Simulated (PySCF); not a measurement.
Compound: C3H7N3Si.
Atom-mapped SMILES: `[CH3:1][n:2]1[cH:3][n:4][n:5][c:6]1[SiH3:7]` (hydrogens: H8, H9, H10 on C1; H11 on C3; H12, H13, H14 on Si7)

Cartesian coordinates in Å at the GFN2-xTB level; atoms count from 1:
```
atom  x, y, z in Å
C1    -1.0444   -1.2279    0.3702
N2    -0.7489    0.1406    0.0637
C3    -1.6158    1.1847    0.0029
N4    -0.9843    2.2868   -0.2725
N5     0.3140    1.9874   -0.3954
C6     0.4727    0.7039   -0.1947
Si7    2.1238   -0.1748   -0.2655
H8    -0.9263   -1.4167    1.4406
H9    -2.0725   -1.4502    0.0844
H10   -0.3673   -1.8819   -0.1784
H11   -2.6715    1.0954    0.1588
H12    3.1640    0.8123   -0.4965
H13    2.0567   -1.1694   -1.3450
H14    2.2992   -0.8909    1.0052
```

Level of theory: TDDFT CAM-B3LYP/def2-SVPD, vertical, gas phase, core orbitals frozen in the response (PySCF).

Kohn–Sham orbitals with the atoms that hold most of them (Löwdin shares over 4%, at most four atoms; ? is withheld):

| orbital | ε (eV) | atoms |
| --- | --- | --- |
| HOMO-3 | -10.30 | N4 36%, N5 32%, C6 9%, Si7 7% |
| HOMO-2 | -9.87 | N2 35%, N5 21%, N4 19%, C1 8% |
| HOMO-1 | -8.88 | ? |
| HOMO | -8.59 | N5 41%, N4 39%, C6 8%, C3 8% |
| LUMO | ? | ? |
| LUMO+1 | 0.85 | Si7 16%, C6 15%, N2 13%, C3 12% |
| LUMO+2 | 1.40 | Si7 52%, H14 12%, H13 11%, H12 10% |

Problem. Which atoms hold the LUMO, and with what shares?

Solution. C1 (bonded to N and 3 H) 22%; Si7 (bonded to C and 3 H) 19%; H8 (bonded to C) 10%; C3 (bonded to 2 N and H) 8%. By element: carbon 30% or more, silicon 19%, hydrogen 10% or more.

Problem. Give the leading atoms of the HOMO-1.

Solution. C6 (bonded to 2 N and Si) 24%; C3 (bonded to 2 N and H) 23%; N4 (bonded to C and N) 19%; N5 (bonded to C and N) 18%. By element: carbon 46% or more, nitrogen 37% or more.

Problem. What is the LUMO energy, and the HOMO–LUMO gap?

Solution. ε(LUMO) = 0.80 eV; the gap is 9.39 eV (0.3452 hartree).

Problem. How does S1 compare with the orbital gap of 9.39 eV?

Solution. S1 is at 5.57 eV (f = 0.0004), 3.82 eV below the gap, made of HOMO→LUMO+1 (79%), HOMO→LUMO (15%). Its leading pair isn't HOMO and LUMO; the energies of that pair differ by 9.44 eV. 

Problem. One configuration dominates each of S1 and S3. Which, and how do the shares of the two leading atoms of either orbital change from the occupied to the empty one?

Solution. 
- S1 (5.57 eV, f 0.0004), HOMO→LUMO+1 (79%): N5 41% → at most 13%, N4 39% → at most 13%, Si7 at most 5% → 16%, C6 8% → 15%
- S3 (6.64 eV, f 0.251), HOMO-1→LUMO+1 (75%): C6 24% → 15%, C3 23% → 12%, Si7 at most 17% → 16%

The TDDFT CAM-B3LYP/def2-SVPD run behind this (14 atoms in its input) took 38 s (wall time) on one thread (processor not recorded).
